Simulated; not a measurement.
Trial structure: Zn(Et)(SH) (intended: SMILES C[CH2][Zn][SH]), flat 2D drawing taken as the geometry.

```xyz
10

Zn    -1.7739     0.8535     0.0000
C      0.1149     0.3206     0.0000
C      2.0037    -0.2124     0.0000
H      0.4105     1.3683     0.0000
H     -0.1807    -0.7269     0.0000
H      3.0510    -0.5079     0.0000
H      1.7078    -1.2612     0.0000
H      2.3001     0.8381     0.0000
S     -3.1799    -0.5158     0.0000
H     -4.4535    -0.1564     0.0000
```
Charge 0, spin multiplicity 1.

Level of theory: PBE-D3(BJ)/def2-TZVP, restricted.

After 52 energy evaluations the energy has fallen by 213.6 kcal/mol and the intended bonds are there. The end point (C1): minimum.

Final geometry:
Bond lengths (Å): Zn1–C2 1.954, Zn1–S9 2.188, C2–C3 1.535, C2–H4 1.102, C2–H5 1.102, C3–H6 1.100, C3–H7 1.100, C3–H8 1.103, S9–H10 1.356; angles (°): C2–Zn1–S9 179.0, Zn1–C2–C3 115.1, Zn1–C2–H4 106.7, Zn1–C2–H5 107.1, C3–C2–H4 110.6, C3–C2–H5 110.7, H4–C2–H5 106.1, C2–C3–H6 112.0, C2–C3–H7 112.0, C2–C3–H8 111.3, H6–C3–H7 107.1, H6–C3–H8 107.1, H7–C3–H8 107.0, Zn1–S9–H10 92.0.

The run left the plane of its flat start without a push: numerical noise or an electronic solution of lower symmetry broke it. Bonds are judged by distance (1.2 times the sum of covalent radii, 1.32 for bridging hydrogen, 1.5 where pieces are held stiffly; atoms across a flat four-ring of two O, N, S or halogen bridges, and doubly bridged s-block atoms, are not joined).
